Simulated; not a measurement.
All-electron atom: neutral magnesium in [Ne] 3s2 (the NIST ground configuration).

Method: non-relativistic Kohn-Sham, XLYP, spin-polarised, spherical densities, point nucleus; computed with a radial shooting solver on a logarithmic mesh with Libxc functionals.

Energy parts (hartree):
total: -200.18136
kinetic: 199.84060
electron-nucleus: -479.36474
Hartree: 95.88220
exchange-correlation: -16.53942

Orbitals (lengths in bohr, moments of r in powers of bohr; r(90%) holds 90 % of the orbital's charge):
orbital,occ.,eigenvalue (hartree),r(90%)
1s,2,-46.25948,0.234
2s,2,-2.91618,1.11
2p,6,-1.71317,1.18
3s,2,-0.16862,4.90

The highest occupied level is 3s at -4.588 eV. The density falls to 0.001 e/bohr^3 at r = 4.51 bohr. For comparison, the ionisation energy in NIST's Atomic Spectra Database is 7.646 eV (measured). In exact Kohn-Sham theory the highest level is minus the ionisation energy, but local and semilocal functionals leave it too shallow, through self-interaction and a potential that decays too fast; potentials with the right tail come closer. Virial ratio -V/T = 2.00171.

Time and hardware: the run behind this took 0.1 s (wall time) on one thread (processor not recorded).
